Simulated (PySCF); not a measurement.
Work out the structure from these simulated measurements.

Formula: C6H15GaO.

* Rotational structure: rotational constants A, B, C: 1.910, 0.869, 0.694 GHz [PBE0-D3(BJ)/def2-SVP]
* NMR, other nuclei: isotropic shieldings of nuclei other than C and H, by class: 278 (1 O), 1420 (1 Ga) ppm [GIAO PBE0/pcSseg-1]
* 13C NMR: chemical shifts (computed TMS as zero) by class: 75.9 (1 C), 72.3 (1 C), 41.8 (1 C), 33.4 (1 C), 31.2 (1 C), 14.9 (1 C) ppm [GIAO PBE0/pcSseg-1]
* Polarisability: 106.5 au [wB97X-D/def2-SVPD]
* 1H NMR: chemical shifts (computed TMS as zero) by class: 4.71 (3 H), 4.16 (1 H), 4.11 (1 H), 3.31 (1 H), 3.29 (1 H), 1.96 (1 H), 1.75 (1 H), 1.72 (1 H), 1.61 (1 H), 1.23 (1 H), 0.99 (3 H) ppm [GIAO PBE0/pcSseg-1]
* Dipole: 4.69 D [wB97X-D/def2-SVPD]
* Valence photoelectron: vertical ionisation energy: 9.65 eV [ΔSCF wB97X-D/def2-SVPD]
* UV, strongest line: among the 10 lowest singlet transitions: S9 at 8.60 eV (144 nm, f = 0.259) [TDDFT wB97X-D/def2-SVPD]

Gas-phase values; electronic properties from PySCF, density fitting. Levels stand in brackets. Geometry: PBE0-D3(BJ)/def2-SVP, one conformer, isolated molecule. Relativistic effects, spin–orbit coupling among them, are left out although an element past zinc is present. Each NMR value is the plain mean over a class of atoms that symmetry, rotation or inversion makes alike.

Task: What is the compound? Reason from the data.

Result: Numbering: `[CH3:1][CH2:2][C@H:3]1[CH2:4][CH2:5][O+:6]([GaH3-:7])[CH2:8]1`. 6 carbons fall into 6 classes; from least to most shielded: ring sp3 carbon bound to oxygen [C8] (75.9 ppm), ring sp3 carbon bound to oxygen [C5] (72.3 ppm), sp3 CH carbon [C3] (41.8 ppm), ring CH2 carbon [C4] (33.4 ppm), chain CH2 carbon [C2] (31.2 ppm), methyl carbon [C1] (14.9 ppm). Hydrogen classes from least to most shielded: 3 H on a gallium bonded to O and 3 H, Ga7 (4.71 ppm), 1 H on an sp3 carbon bound to oxygen, C8 (4.16 ppm), 1 H on an sp3 carbon bound to oxygen, C5 (4.11 ppm), 1 H on an sp3 carbon bound to oxygen, C5 (3.31 ppm), 1 H on an sp3 carbon bound to oxygen, C8 (3.29 ppm), 1 H on a ring CH2 carbon, C4 (1.96 ppm), 1 H on an sp3 CH carbon, C3 (1.75 ppm), 1 H on a chain CH2 carbon, C2 (1.72 ppm), 1 H on a ring CH2 carbon, C4 (1.61 ppm), 1 H on a chain CH2 carbon, C2 (1.23 ppm), 3 H on a methyl carbon, C1 (0.99 ppm, a mean of values up to 0.5 ppm apart in this geometry). The other shieldings belong to: 278 ppm, oxygen bonded to 2 C and Ga [O6]; 1420 ppm, gallium bonded to O and 3 H [Ga7]. The first electron is taken from the HOMO, whose largest Löwdin shares are 0.36 on the gallium bonded to O and 3 H, 0.25 on each of 2 atoms of one kind (hydrogen on gallium) and 0.07 on the oxygen bonded to 2 C and Ga. The optimised geometry has point group C1 and is an asymmetric top. Structure: `[O+]1([GaH3-])CC[C@H](CC)C1`. Computed isomers that give other values at the same levels: `C[CH2][GaH2-][O+]1CCCC1` (13C chemical shifts (computed TMS as zero) by class: 71.3 (2 C), 25.2 (2 C), 14.6 (1 C), 6.4 (1 C) ppm). The assignments are read from this structure; whether some other isomer fits the data as well wasn't checked. The mirror image fits equally. NMR values of atoms bound to Ga lack the spin–orbit term that these neighbours bring.

Wall-clock times with 23 atoms in the input: PBE0/pcSseg-1 NMR shielding (2 runs), 40 to 73 s each; PBE0-D3(BJ)/def2-SVP geometry optimisation, 3.8 min; TDDFT wB97X-D/def2-SVPD, 8.6 min. They ran on one thread of Arm Neoverse V2. The times give a sense of scale, and aren't a controlled comparison. The hosts were shared, so the times are rough.
